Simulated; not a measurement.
Geometry optimisation, RKS LDA/STO-3G.

Input:

```yaml
crystal:
  periodic: [false, false, false]
  atoms:
    - { symbol: B, position_ang: [-2.1678, -0.4352, 0.3991] }
    - { symbol: Si, position_ang: [-0.525, -1.2147, -0.0743] }
    - { symbol: "N", position_ang: [0.3316, -1.6343, 1.408] }
    - { symbol: Si, position_ang: [0.7629, 0.246, -1.268] }
    - { symbol: Si, position_ang: [1.0571, 2.0499, -0.0465] }
    - { symbol: Cl, position_ang: [2.1867, 3.4453, -1.1335] }
    - { symbol: H, position_ang: [-2.4823, -0.2358, 1.525] }
    - { symbol: H, position_ang: [-2.9046, -0.0041, -0.4736] }
    - { symbol: H, position_ang: [-0.7558, -2.4087, -0.8259] }
    - { symbol: H, position_ang: [1.2601, -2.0862, 1.1479] }
    - { symbol: H, position_ang: [-0.2073, -2.3702, 1.9282] }
    - { symbol: H, position_ang: [1.9936, -0.3713, -1.6092] }
    - { symbol: H, position_ang: [-0.0958, 0.633, -2.4977] }
    - { symbol: H, position_ang: [1.7602, 1.69, 1.2069] }
    - { symbol: H, position_ang: [-0.2355, 2.6455, 0.3428] }
basis:
  gaussian: { orbitals: STO-3G }
hamiltonian:
  xc: lda
relax:
  f_tol: 0.02
  max_steps: 40
scf:
  lower_state_search: "off"
```

Run as:

```bash
$ dft run input.yaml --threads 1 --pin off --max-ram 2048MiB --backend cpu --events-out ev --progress --plain --runs-dir out
```

Where does it end, and by what steps?

The run ended unconverged. Limits of this set-up: minimal basis. After 39 steps the energy has fallen by 0.967 eV; H11 moved furthest, 2.18 Å. Joined: N3–Si5 (4.03 → 2.12 Å).

```json
{"step": "0", "energy less start (eV)": "0.0000", "largest force component (eV/Å)": "2.706", "accepted": "yes"}
{"step": "2", "energy less start (eV)": "-0.3723", "largest force component (eV/Å)": "0.403", "accepted": "yes"}
{"step": "4", "energy less start (eV)": "-0.3893", "largest force component (eV/Å)": "0.231", "accepted": "yes"}
{"step": "6", "energy less start (eV)": "-0.3942", "largest force component (eV/Å)": "0.126", "accepted": "yes"}
{"step": "8", "energy less start (eV)": "-0.3961", "largest force component (eV/Å)": "0.061", "accepted": "yes"}
{"step": "10", "energy less start (eV)": "-0.3968", "largest force component (eV/Å)": "0.030", "accepted": "yes"}
{"step": "12", "energy less start (eV)": "-0.3978", "largest force component (eV/Å)": "0.064", "accepted": "yes"}
{"step": "14", "energy less start (eV)": "-0.3995", "largest force component (eV/Å)": "0.067", "accepted": "yes"}
{"step": "16", "energy less start (eV)": "-0.4002", "largest force component (eV/Å)": "0.188", "accepted": "no"}
{"step": "18", "energy less start (eV)": "-0.3956", "largest force component (eV/Å)": "0.387", "accepted": "no"}
{"step": "20", "energy less start (eV)": "-0.4055", "largest force component (eV/Å)": "0.051", "accepted": "yes"}
{"step": "22", "energy less start (eV)": "-0.4112", "largest force component (eV/Å)": "0.066", "accepted": "yes"}
{"step": "24", "energy less start (eV)": "-0.4161", "largest force component (eV/Å)": "0.102", "accepted": "yes"}
{"step": "26", "energy less start (eV)": "-0.4241", "largest force component (eV/Å)": "0.108", "accepted": "yes"}
{"step": "28", "energy less start (eV)": "-0.4687", "largest force component (eV/Å)": "0.422", "accepted": "yes"}
{"step": "30", "energy less start (eV)": "-0.6821", "largest force component (eV/Å)": "0.756", "accepted": "yes"}
{"step": "32", "energy less start (eV)": "-0.8689", "largest force component (eV/Å)": "1.046", "accepted": "yes"}
{"step": "34", "energy less start (eV)": "-0.9237", "largest force component (eV/Å)": "0.295", "accepted": "yes"}
{"step": "36", "energy less start (eV)": "-0.9551", "largest force component (eV/Å)": "0.103", "accepted": "yes"}
{"step": "38", "energy less start (eV)": "-0.9641", "largest force component (eV/Å)": "0.066", "accepted": "yes"}
{"step": "39", "energy less start (eV)": "-0.9672", "largest force component (eV/Å)": "0.045", "accepted": "yes"}
```

```xyz
15
Properties=species:S:1:pos:R:3
B -2.446 -1.102 -0.029
Si -0.554 -1.151 -0.253
N 0.365 -0.475 1.195
Si 0.321 0.526 -1.481
Si 1.413 1.184 0.399
Cl 2.445 2.880 -0.542
H -2.944 -0.389 0.762
H -3.152 -1.704 -0.749
H 0.043 -2.446 -0.537
H 0.990 -1.198 1.643
H -0.296 -0.193 1.968
H 1.124 0.065 -2.600
H -0.666 1.464 -1.983
H 2.622 0.512 0.842
H 0.712 1.977 1.394
```

The run took 100 s on 1 thread of Arm Neoverse V2, with other jobs on the host, peak memory 0.14 GiB.
